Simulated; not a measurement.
`[CH3][Zn][N](C)C` + `C=CN[SiH2]Cl` → `C=CN(C)[SiH2]Cl` + `C[N](C)[ZnH]`  (substitution at a C–Zn bond)

Isolated molecules relaxed with PBE0-D4/def2-TZVP; ΔE leaves out vibrations. CBS: MP2 limit from def2 TZ/QZ plus the TZ coupled-cluster correction, frozen cores. Functionals use def2-TZVPP. Scalar relativity is left out up to krypton. One conformer a species, not always the lowest.

```tsv
level	ΔE (kcal/mol)
PBE-QIDH	11.8
MP2/def2-TZVPP	12.1
```

Question: What does CCSD(T)/CBS give? (Best estimate.)

Answer: The calculation gave: +12.3 kcal/mol. The listed levels differ from it by -0.5, -0.2 kcal/mol.

Largest T1 diagnostic among the species: 0.015.

At CCSD(T), def2-SVP lies −3.3 kcal/mol from the extrapolated value and def2-TZVPP −1.1 kcal/mol. From BLYP to BHLYP (50 % exact exchange), in def2-TZVPP and without D4, ΔE moves by −1.7 kcal/mol. Leaving LDA and LC-ωPBE aside and taking each functional with its dispersion term where it has one, the values, not all of them listed here, spread over 2.9 kcal/mol, from revPBE-D4 to B2PLYP. LDA lies −3.3 kcal/mol from PBE without D4.

Wall times of runs on species here: PBE0-D4/def2-TZVP vibrational analysis (4 runs), 85 s to 2.3 min each. They ran on 2 to 4 threads of Arm Neoverse V2 (where recorded), plus one NVIDIA H100 GPU for 2 of the runs. Some shared hosts and GPUs; development build.
